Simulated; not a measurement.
Si+, configuration [Ne] 3s2 3p1.

Method: non-relativistic Kohn-Sham, BP86, spin-polarised, spherical densities, point nucleus; open shells are filled with parallel spins first; computed with a radial shooting solver on a logarithmic mesh with Libxc functionals.

Energy parts (hartree):
total: -289.09965
kinetic: 288.68818
electron-nucleus: -684.61588
Hartree: 127.38043
exchange-correlation: -20.55238

Orbitals (lengths in bohr, moments of r in powers of bohr; <r^-3> diverges for s and p1/2):
orbital  occ.  eigenvalue (hartree)  <r^-3>
1s up       1             -65.85448       -
1s down     1             -65.85106       -
2s up       1              -5.45670       -
2s down     1              -5.45295       -
2p up       3              -3.86839   47.95
2p down     3              -3.86332   47.94
3s up       1              -0.71800       -
3s down     1              -0.67969       -
3p up       1              -0.44808   3.113
3p down     0              -0.41061   3.090

The highest occupied level is 3p up at -12.193 eV. The spin density at the nucleus is -0.10931 e/bohr^3 (1s -0.05576, 2s 0.02318, 3s -0.07673), a Fermi contact field of -5.73 T. The electron density at the nucleus is 1772 e/bohr^3. The density falls to 0.001 e/bohr^3 at r = 3.92 bohr. For comparison, the ionisation energy in NIST's Atomic Spectra Database is 16.346 eV (measured). In exact Kohn-Sham theory the highest level is minus the ionisation energy, but local and semilocal functionals leave it too shallow, through self-interaction and a potential that decays too fast; potentials with the right tail come closer.

Cost: the run behind this needed 0.1 s (wall time) on one thread (processor not recorded).
